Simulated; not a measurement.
Re4+, 71 electrons, occupied as [Xe] 4f14 5d3. All-electron calculation, Dirac Kohn-Sham, PBEsol, spin-unpolarised, spherical densities, point nucleus; open shells are shared between the two j in proportion to 2j + 1. Program: a radial shooting solver on a logarithmic mesh with Libxc functionals.

Unscreened Slater integrals over Kohn-Sham orbitals (eV). Large and small components are both included. Empty in this configuration: 6s1/2.

integral           value
F0(5d5/2,5d5/2)   15.237
F2(5d5/2,5d5/2)   8.0617
F4(5d5/2,5d5/2)   5.3796
F0(5d5/2,5d3/2)   15.416
F2(5d5/2,5d3/2)   8.1486
G2(5d5/2,5d3/2)   8.1408
G4(5d5/2,5d3/2)   5.4323
F0(5d5/2,4f7/2)   19.458
F2(5d5/2,4f7/2)   4.7037
F4(5d5/2,4f7/2)   2.2337
G1(5d5/2,4f7/2)   1.7364
G3(5d5/2,4f7/2)   1.5626
G5(5d5/2,4f7/2)   1.2307
F0(5d5/2,5p3/2)   17.132
F2(5d5/2,5p3/2)   8.6251
G1(5d5/2,5p3/2)   10.428
G3(5d5/2,5p3/2)   6.4781
F0(5d5/2,6s1/2)   11.747
G2(5d5/2,6s1/2)   3.0684
F0(5d3/2,5d3/2)   15.604
F2(5d3/2,5d3/2)   8.2485
F0(5d3/2,4f7/2)   19.885
F2(5d3/2,4f7/2)   4.9311
G3(5d3/2,4f7/2)   1.6722
G5(5d3/2,4f7/2)   1.3126
F0(5d3/2,5p3/2)   17.408
F2(5d3/2,5p3/2)   8.8576
G1(5d3/2,5p3/2)   10.860
G3(5d3/2,5p3/2)   6.7441
F0(5d3/2,6s1/2)   11.813
G2(5d3/2,6s1/2)   2.8989
F0(4f7/2,4f7/2)   42.974
F2(4f7/2,4f7/2)   20.899
F4(4f7/2,4f7/2)   13.210
F6(4f7/2,4f7/2)   9.5323
F0(4f7/2,5p3/2)   24.744
F2(4f7/2,5p3/2)   7.7890
G2(4f7/2,5p3/2)   3.2520
G4(4f7/2,5p3/2)   2.6713
F0(4f7/2,6s1/2)   13.408
G3(4f7/2,6s1/2)  0.52321
F0(5p3/2,5p3/2)   20.190
F2(5p3/2,5p3/2)   10.923
F0(5p3/2,6s1/2)   12.414
G1(5p3/2,6s1/2)   1.2450
F0(6s1/2,6s1/2)   10.257

Cost: the calculation behind this took 0.21 s (wall time) on one thread (processor not recorded).
